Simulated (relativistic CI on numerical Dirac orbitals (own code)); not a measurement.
**Forbidden transitions in Og⁵⁶⁺**

Calculated at this level of theory: Dirac-Coulomb-Breit CI, separate exchange-only KLI orbitals for each configuration, QED by a radiative potential, unscaled Slater integrals (own radial code, finite nucleus).

CI space (outside the closed core [Kr]): 4d10 4f14 5s2, 4d10 4f14 5s 5p, 4d10 4f14 5s 5d, 4d10 4f14 5s 5f, 4d10 4f14 5s 5g, 4d10 4f13 5s2 5p, 4d10 4f14 5p 5d, 4d10 4f14 5s 6s, 4d10 4f13 5s2 5d, 4d10 4f14 5p 5g, 4d10 4f14 5d 5f, 4d10 4f14 5s 6p, 4d9 4f14 5s2 5p, 4d10 4f13 5s2 5f, 4d10 4f14 5s 6d, 4d10 4f13 5s2 6s, 4d10 4f14 5p2, 4d10 4f13 5p3, 4d10 4f14 5d2, 4d10 4f13 5p 5d2, 4d10 4f14 5f2, 4d10 4f13 5p 5f2, 4d10 4f14 5p 5f, 4d10 4f13 5p2 5f, 4d10 4f14 5g2, 4d10 4f13 5p 5g2, 4d10 4f14 5d 5g, 4d10 4f13 5p 5d 5g. Double excitations out of closed p, d and f shells are left out; levels of such configurations are missing from the list, as are those of other unlisted configurations, and high levels can miss mixing partners. These lack a partner that the ground configuration has and come out too high: 4d10 4f13 5s2 5d, 4d9 4f14 5s2 5p, 4d10 4f13 5s2 6s, 4d10 4f13 5s2 5f.

```tsv
λ vac (nm)	Lower	Upper	Type	A (s⁻¹)	E lower (10³ cm⁻¹)	E upper (10³ cm⁻¹)
1.2274	4d10 4f14 5p2 3P_0 [4]	4d10 4f13 5p3 3F_2 [76]	E2	4.97e+08	2049.0	10196.6
1.2354	4d10 4f14 5s2 1S_0 [1]	4d10 4f13 5s2 5p 3F_2 [27]	E2	4.31e+08	0.0	8094.9
1.2841	4d10 4f14 5p2 3P_1 [11]	4d10 4f13 5p3 1P_1 [151]	E2	5.17e+08	5211.8	12999.1
1.2857	4d10 4f14 5p2 1D_2 [12]	4d10 4f13 5p3 1F_3 [152]	E2	1.74e+09	5227.0	13005.0
1.2866	4d10 4f14 5p2 1D_2 [12]	4d10 4f13 5p3 1P_1 [151]	E2	4.77e+08	5227.0	12999.1
1.2875	4d10 4f14 5p2 1D_2 [12]	4d10 4f13 5p3 3F_4 [149]	E2	1.60e+09	5227.0	12993.8
1.2891	4d10 4f14 5p2 3P_1 [11]	4d10 4f13 5p3 3F_2 [147]	E2	1.09e+09	5211.8	12969.0
1.2897	4d10 4f14 5p2 3P_1 [11]	4d10 4f13 5p3 3F_3 [146]	E2	1.77e+09	5211.8	12965.6
1.2941	4d10 4f14 5p2 1D_2 [12]	4d10 4f13 5p3 3F_4 [145]	E2	2.45e+08	5227.0	12954.5
1.2952	4d10 4f14 5p2 3P_0 [4]	4d10 4f13 5p3 3D_2 [52]	E2	1.95e+09	2049.0	9770.1
1.3030	4d10 4f14 5s2 1S_0 [1]	4d10 4f13 5s2 5p 1D_2 [22]	E2	1.89e+09	0.0	7674.5
2.0175	4d10 4f14 5p2 1D_2 [12]	4d10 4f13 5p3 3G_4 [74]	E2	1.85e+08	5227.0	10183.6
2.0618	4d10 4f14 5s2 1S_0 [1]	4d10 4f13 5s2 5p 3F_2 [10]	E2	1.65e+08	0.0	4850.1
3.0491	4d10 4f13 5s2 5p 3D_3 [7]	4d10 4f13 5s2 5p 3F_4 [24]	M1	9.90e+07	4426.7	7706.4
3.0491	4d10 4f13 5s2 5p 3D_3 [7]	4d10 4f13 5s2 5p 3F_4 [24]	E2	1.09e+08	4426.7	7706.4
3.0503	4d10 4f13 5s2 5p 3G_3 [9]	4d10 4f13 5s2 5p 3F_3 [28]	E2	1.48e+08	4830.6	8109.1
3.0545	4d10 4f13 5s2 5p 3G_4 [8]	4d10 4f13 5s2 5p 3F_4 [24]	E2	1.35e+08	4432.6	7706.4
3.0545	4d10 4f13 5s2 5p 3G_4 [8]	4d10 4f13 5s2 5p 3F_4 [24]	M1	1.38e+08	4432.6	7706.4
3.0635	4d10 4f13 5s2 5p 3G_3 [9]	4d10 4f13 5s2 5p 3F_2 [27]	E2	1.96e+08	4830.6	8094.9
3.0650	4d10 4f13 5s2 5p 3D_3 [7]	4d10 4f13 5s2 5p 1F_3 [23]	M1	1.77e+08	4426.7	7689.4
3.0705	4d10 4f13 5s2 5p 3G_4 [8]	4d10 4f13 5s2 5p 1F_3 [23]	E2	1.82e+08	4432.6	7689.4
3.0765	4d10 4f13 5s2 5p 3G_3 [9]	4d10 4f13 5s2 5p 3G_4 [26]	M1	2.36e+08	4830.6	8081.1
3.0790	4d10 4f13 5s2 5p 3D_3 [7]	4d10 4f13 5s2 5p 1D_2 [22]	M1	2.35e+08	4426.7	7674.5
3.0846	4d10 4f13 5s2 5p 3G_4 [8]	4d10 4f13 5s2 5p 1D_2 [22]	E2	2.14e+08	4432.6	7674.5
3.0863	4d10 4f13 5s2 5p 3D_3 [7]	4d10 4f13 5s2 5p 3G_5 [21]	E2	1.67e+08	4426.7	7666.8
3.0919	4d10 4f13 5s2 5p 3G_4 [8]	4d10 4f13 5s2 5p 3G_5 [21]	M1	2.34e+08	4432.6	7666.8
3.0950	4d10 4f13 5s2 5p 3F_2 [10]	4d10 4f13 5s2 5p 3G_4 [26]	E2	1.55e+08	4850.1	8081.1
3.1348	4d10 4f13 5p3 3G_5 [51]	4d10 4f13 5p3 5F_5 [144]	M1	3.12e+08	9762.3	12952.3
3.1596	4d10 4f14 5s 5p 3P°_1 [3]	4d10 4f14 5s 5p 3P°_2 [5]	E2	1.42e+08	985.9	4150.8
3.1596	4d10 4f14 5s 5p 3P°_1 [3]	4d10 4f14 5s 5p 3P°_2 [5]	M1	2.29e+08	985.9	4150.8
```

Terms are leading LS components. Brackets give the number of a level in order of energy, since labels repeat. The list gives strong lines, with weight on those to low levels, among the lowest 400 of 4541 levels, so that lines to higher ones, which can be the strongest, are missing. Levels whose partners in the same complex of configurations lie outside the list can be far off, and so can their lines. Rates are taken at the computed energies, electric ones in the length gauge.

At this charge energies of transitions that change n are usually good to better than 1 %, and those within a shell (Δn = 0) to a few per cent.

Q: From the table, what is the radiative lifetime of 4d10 4f13 5s2 5p 3F_4?

A: The listed rates from this level add up to about 4.81e+08 s⁻¹, 100 % of its decay; with all channels τ = 2.08e-09 s.

LS names give the leading component of a level, which can be under half, so a name can repeat, a term be missing and a line seem to break the LS rules.

The run behind this took 7.4 s of wall time on one thread of Arm Neoverse V2. The host was shared with other jobs, which can slow a run.
